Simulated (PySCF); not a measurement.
imidazole (C$_{3}$H$_{4}$N$_{2}$), singlet, at a GFN2-xTB geometry; PySCF with CCSD/STO-3G.

A correct input:

PySCF was given this input:
```python
from pyscf import gto, scf, cc

mol = gto.Mole()
mol.atom = '''
C 
C  1 1.364327
N  2 1.366700 1 105.621952
C  3 1.355097 2 106.641483 1 0.000000
N  4 1.301190 3 111.798729 2 -0.000000
H  1 1.071077 5 120.897177 4 -180.000000
H  2 1.070298 1 132.007559 6 -0.000001
H  3 1.006709 4 127.214627 5 -180.000000
H  4 1.071630 5 125.011045 1 180.000000
'''
mol.basis = 'sto-3g'
mol.charge = 0
mol.spin = 0
mol.verbose = 5
mol.build()

mf = scf.RHF(mol)
mf.kernel()

mycc = cc.CCSD(mf)
mycc.kernel()
print('E(CCSD) = %.10f' % mycc.e_tot)
mf.analyze()
```

It converges to -222.31494 Eh.

Edit:
```diff
 mf = scf.RHF(mol)
+mf.max_cycle = 2
 mf.kernel()
```

Task: What does the program do after this edit?

Result: The correlated step ran on an unconverged SCF. The program reports `SCF not converged.` but carries on: the CCSD iterations converge and give -222.31455 Eh.

Edit:
```diff
 mol.basis = 'sto-3g'
-mol.charge = 0
+mol.charge = 1
 mol.spin = 0
```

Task: Predict the outcome of the edited job.

Result: The charge was typed as 1. The program stops before any SCF cycle: `RuntimeError: Electron number 35 and spin 0 are not consistent`.

Edit:
```diff
 N  2 1.366700 1 105.621952
-C  3 1.355097 2 106.641483 1 0.000000
+C  9 1.355097 2 106.641483 1 0.000000
 N  4 1.301190 3 111.798729 2 -0.000000
```

Task: What happens when this is run?

Result: Row 4 of the Z-matrix refers to an atom that comes later. The program stops before any SCF cycle: `IndexError: list index out of range`.

Edit:
```diff
 mf = scf.RHF(mol)
-mf.kernel()
```

Task: Predict the outcome of the edited job.

Result: The input no longer calls the SCF ahead of the correlated step. The program (PySCF 2.14.0) runs the SCF itself and gives the same energy as the correct input, -222.31494 Eh, so here the slip does no harm.
